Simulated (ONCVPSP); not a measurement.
## palladium: ONCV pseudisation with LDA (Perdew-Wang 92), fully relativistic reference atom.

```json
{
 "Element": "Pd",
 "Generator": "ONCVPSP 4.0.1",
 "Type": "optimised norm-conserving Vanderbilt (ONCV)",
 "Functional": "LDA (Perdew-Wang 92)",
 "Relativity": "fully relativistic",
 "Frozen core": "[Ar] 3d10 4s2",
 "Valence charge": "16",
 "Reference configuration": "4p6 4d10",
 "Partial waves": "s scattering state at 0.09 Ha: rc 1.65 bohr, ncon 4, nbas 7, qcut 4.3 1/bohr, 2 projectors, debl 3.9 Ha; 4p: rc 1.10 bohr, ncon 4, nbas 8, qcut 8.5 1/bohr, 2 projectors, debl 1 Ha; 4d: rc 1.55 bohr, ncon 4, nbas 9, qcut 11.5 1/bohr, 2 projectors, debl 1.3 Ha",
 "Local potential": "polynomial inside 0.75 bohr (lpopt 4, dvloc0 0 Ha)",
 "Core correction": "none"
}
```

Open shells are filled in proportion to 2j + 1.

All-electron outer shells of the reference configuration (LDA (PZ), scalar-relativistic, ld1.x):

```csv
shell,level (eV),outermost node (bohr),outermost maximum (bohr)
4p,-51.36,0.46,0.91
4d,-4.31,0.45,1.10
```

Q: Is a potential produced?

A: No. ONCVPSP 4.0.1 stopped with "optimize: ERROR ps0norm > uunorm, code will stop": the continuity conditions at rc already need more norm inside rc than the all-electron wave has, so norm conservation cannot be met. It happened in the s channel.

Run time: the ONCVPSP run behind this lasted 0.41 s of wall time on one thread (processor not recorded).
